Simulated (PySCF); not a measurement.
All of these have the formula C4H8O2SSi. Computed with TDDFT CAM-B3LYP/def2-SVPD, vertical, gas phase, core orbitals frozen in the response (PySCF). Geometries: GFN2-xTB; one conformer of each isolated species. Triplets are in the Tamm–Dancoff approximation.

A. `O=C1C[S@@](=O)[C@H]1C[SiH3]`
B. `CC(=O)[C@@H]1CO[SiH2]S1`
C. `O=C(O)[Si@@H]1CCCS1`

Lowest singlet levels (six at most, fewer where fewer were computed) with oscillator strengths:

1. 259 nm (f 0.007); 227 nm (f 0.012); 220 nm (f 0.002); 188 nm (f 0.002); 178 nm (f 0.097); 177 nm (f 0.035); T1 4.19 eV
2. 286 nm (f 0.007); 234 nm (f 0.007); 201 nm (f 0.017); 198 nm (f 0.028); 183 nm (f 0.003); 183 nm (f 0.003); T1 3.81 eV
3. 277 nm (f 0.000); 246 nm (f 0.042); 219 nm (f 0.046); 213 nm (f 0.001); 199 nm (f 0.009); 185 nm (f 0.009); T1 3.97 eV

Question: Match each spectrum to its molecule.

Answer: 1 = C, 2 = B, 3 = A.
- A: S1 at 4.47 eV, HOMO-1→LUMO (70%), HOMO-2→LUMO (14%); Löwdin shares by element: HOMO oxygen 41% or more, sulfur 30%, carbon 14% or more (atoms not listed hold the other 15%); LUMO carbon 37% or more, oxygen 27% or more, sulfur 14% (atoms not listed hold the other 22%); HOMO -8.74 and LUMO -0.43 eV.
- B: S1 at 4.33 eV, HOMO→LUMO (64%), HOMO-1→LUMO (19%); Löwdin shares by element: HOMO sulfur 50%, carbon 17% or more, oxygen 17% or more (atoms not listed hold the other 17%); LUMO carbon 35% or more, sulfur 23%, oxygen 20% or more (atoms not listed hold the other 22%); HOMO -8.28 and LUMO 0.14 eV.
- C: S1 at 4.79 eV, HOMO-1→LUMO (46%), HOMO→LUMO (44%); Löwdin shares by element: HOMO sulfur 66%, carbon 10% or more, silicon 8% (atoms not listed hold the other 15%); LUMO carbon 29% or more, oxygen 22% or more, silicon 18%, sulfur 10% (atoms not listed hold the other 21%); HOMO -8.20 and LUMO 0.05 eV.
A and B have S1 within 0.14 eV of each other; their strongest listed levels stand at 5.66 eV (f 0.046) and 6.26 eV (f 0.028).

Timing: 3 timed runs behind this (TDDFT CAM-B3LYP/def2-SVPD; inputs of 16 atoms) needed 89 s to 2.1 min of wall time each, on one thread of Arm Neoverse N1 or Arm Neoverse V1. The hosts were shared, so the times are rough.
